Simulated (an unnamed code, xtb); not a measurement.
One start relaxed at several levels (xtb for GFN2-xTB, else the unnamed code in def2-TZVP; the unnamed code runs unrestricted): [isotetrasilane]+ (intended: bonds 10 H–Si, 3 Si–Si), every atom displaced at random, sigma 0.40 A.

```xyz
14

Si    -2.3106    -0.6425     0.0777
Si     0.0238    -0.1327     0.3381
Si     1.1598     1.8758    -0.9174
Si     1.7459    -0.4693     1.4180
H     -2.6628     0.8997    -0.6700
H     -1.9849    -1.5448    -1.4915
H     -3.4198    -0.9688     1.6515
H      0.0356     1.4345     0.4015
H      0.1236     2.2662    -2.0752
H      0.4755     0.2979    -1.7286
H      2.0898     1.6727    -0.7208
H      2.4644    -0.7004     0.6764
H      0.9241    -1.6669     2.8531
H      1.3355    -2.3214     0.1872
```
Charge +1, spin multiplicity 2.

Bonds are judged by distance (1.2 times the sum of covalent radii, 1.32 for bridging hydrogen, 1.5 where pieces are held stiffly; atoms across a flat four-ring of two O, N, S or halogen bridges, and doubly bridged s-block atoms, are not joined).

The multiplicity alone is fixed; the levels may sit in different spatial states.

```
level                                                    first stationary point  lowering from it (kcal/mol)                                                          final structure  point group  Si–Si bonds (Å)  Si–H bonds (Å)  lowest mode (cm⁻¹)  rough cost (core-s, shared machine)
--------  ---------------------------------------------------------------------  ---------------------------  -----------------------------------------------------------------------  -----------  ---------------  --------------  ------------------  -----------------------------------
GFN2-xTB  very flat minimum (lowest mode 5i cm⁻¹; its symmetry is not resolved)                          0.0  complex of H6Si3 + H4Si (closest contact Si···H 2.3 Å, total charge +1)           C1            2.350  1.454 to 1.526                  5i                                    -
PBE                                                                     minimum                          0.0            lost Si–Si, Si–H; formed Si–H, Si–H (bonds: 11 H–Si, 2 Si–Si)           Cs            2.368  1.484 to 1.673                  46                                  900
PBE0                                                                    minimum                          0.0            lost Si–Si, Si–H; formed Si–H, Si–H (bonds: 11 H–Si, 2 Si–Si)           Cs              ___             ___                  54                                 2000
```

Question: Estimate the withheld PBE0 entries.

Answer: 
- PBE0, Si–Si bonds (Å): 2.359
- PBE0, Si–H bonds (Å): 1.474 to 1.651

GFN2-xTB: The intended structure (bonds 10 H–Si, 3 Si–Si) lies 1.70 kcal/mol higher at this level.
GFN2-xTB: Which piece holds the charge and spin is not read from the run.
GFN2-xTB: Distances between the pieces and their soft modes are only loosely converged.
GFN2-xTB: This xTB method has no spin polarisation; the multiplicity only sets the occupations.
PBE: Another start of this set ends 4.98 kcal/mol lower at this level (the intended structure, bonds 10 H–Si, 3 Si–Si; C1).
PBE: At the end point <S²> = 0.75.
PBE0: Another start of this set ends 4.71 kcal/mol lower at this level (the intended structure, bonds 10 H–Si, 3 Si–Si; C1).
PBE0: At the end point <S²> = 0.76.
